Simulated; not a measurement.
Results of a calculation; reference values are marked as such.
B4+, configuration 1s1. Code: a radial shooting solver on a logarithmic mesh with Libxc functionals. Model: Dirac Kohn-Sham, PBEsol, spin-unpolarised, spherical densities, finite nucleus; Fermi nuclear charge, rms radius 2.406 fm.

Normalised radial functions P(r) = r R(r) (large component), r in bohr:

```
   r/bohr * 1s1/2 (the largest magnitude, 1.63, reaches the edge; | marks zero)
  0.01259 |        *
  0.01363 |         *
  0.01465 |         *
  0.01587 |          *
  0.01706 |           *
  0.01848 |            *
  0.01986 |            *
  0.02151 |             *
  0.02312 |              *
  0.02504 |                *
  0.02691 |                 *
  0.02916 |                  *
  0.03133 |                   *
  0.03394 |                    *
  0.03648 |                      *
  0.03951 |                       *
  0.04246 |                         *
    0.046 |                          *
  0.04943 |                            *
  0.05355 |                              *
  0.05755 |                               *
  0.06234 |                                 *
    0.067 |                                   *
  0.07258 |                                     *
  0.07799 |                                      *
  0.08449 |                                        *
   0.0908 |                                          *
  0.09836 |                                            *
   0.1057 |                                              *
   0.1145 |                                               *
   0.1231 |                                                 *
   0.1333 |                                                  *
   0.1433 |                                                   *
   0.1552 |                                                    *
   0.1668 |                                                     *
   0.1807 |                                                      *
   0.1942 |                                                      *
   0.2103 |                                                      *
    0.226 |                                                      *
   0.2448 |                                                     *
   0.2631 |                                                    *
    0.285 |                                                   *
   0.3063 |                                                 *
   0.3318 |                                               *
   0.3566 |                                            *
   0.3863 |                                         *
   0.4151 |                                       *
   0.4497 |                                   *
   0.4833 |                                *
   0.5236 |                            *
   0.5626 |                         *
   0.6095 |                      *
    0.655 |                  *
   0.7096 |               *
   0.7625 |            *
    0.826 |          *
   0.8877 |        *
   0.9616 |      *
    1.033 |    *
    1.119 |   *
    1.203 |  *
```

1s1/2: eigenvalue -298.61 eV, 0 radial nodes, <r> = 0.306 bohr, 90 % of the charge inside 0.545 bohr.

Cost: the calculation behind this took 0.03 s of wall time on one thread of Arm Neoverse V2. The host was shared, so the time is rough.
